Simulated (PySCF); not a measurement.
A species of formula C3H6Cl2OSi has this rotational fingerprint, computed with CAM-B3LYP/def2-SVPD in PySCF (dipole) on a GFN2-xTB geometry, gas phase:

```
Rotational constants : A = 1350, B = 1275, C = 1086 MHz
Dipole components    : |μa| = 2.64 D, |μb| = 0.33 D, |μc| = 0.35 D
Inertial defect      : -305.43 u·Å²
κ                    : 0.43
```

Question: Which structure is it? (One computed conformer of each.)
A. `[CH3:1][C:2]([Cl:3])([Cl:4])[SiH2:5][CH:6]=[O:7]` with C1–C2–Si5–C6 55°, C2–Si5–C6–O7 -30°
B. `[O:1]=[CH:2][CH2:3][SiH2:4][CH:5]([Cl:6])[Cl:7]` with O1–C2–C3–Si4 -1°, C2–C3–Si4–C5 -63°, C3–Si4–C5–Cl6 -54°
C. `[CH2:1]=[CH:2][Si:3]([Cl:4])([Cl:5])[O:6][CH3:7]` with C1–C2–Si3–Cl4 -98°, C2–Si3–O6–C7 71°
D. `[CH2:1]=[C:2]([CH3:3])[O:4][SiH:5]([Cl:6])[Cl:7]` with C1–C2–O4–Si5 4°, C2–O4–Si5–Cl6 178°

Answer: C. It is C=C[Si](Cl)(Cl)OC, an asymmetric top, point group C1. The candidates at the same level (rigid rotor, commonest isotopes):

```csv
SMILES,A (MHz),B (MHz),C (MHz),μa (D),μb (D),μc (D),Δ (u·Å²),point group,rotor
CC(Cl)(Cl)[SiH2]C=O,2101,1032,913.4,0.81,1.88,0.55,-176.88,C1,asymmetric top
O=CC[SiH2]C(Cl)Cl,2136,922.8,807.6,2.99,0.62,1.77,-158.53,C1,asymmetric top
C=C[Si](Cl)(Cl)OC,1350,1275,1086,2.64,0.33,0.35,-305.43,C1,asymmetric top
C=C(C)O[SiH](Cl)Cl,1994,1014,732.1,1.59,0.06,0.58,-61.52,C1,asymmetric top
```

`C=C(C)O[SiH](Cl)Cl` has A 48 % too high; `O=CC[SiH2]C(Cl)Cl` has A 58 % too high; `CC(Cl)(Cl)[SiH2]C=O` has A 56 % too high. No structure here is proved a minimum.

Cost: 4 timed runs behind this (TDDFT CAM-B3LYP/def2-SVPD; inputs of 13 atoms) took 51 to 86 s of wall time each, on one thread of Arm Neoverse N1 or Arm Neoverse V1. The hosts were shared, so the times are rough.
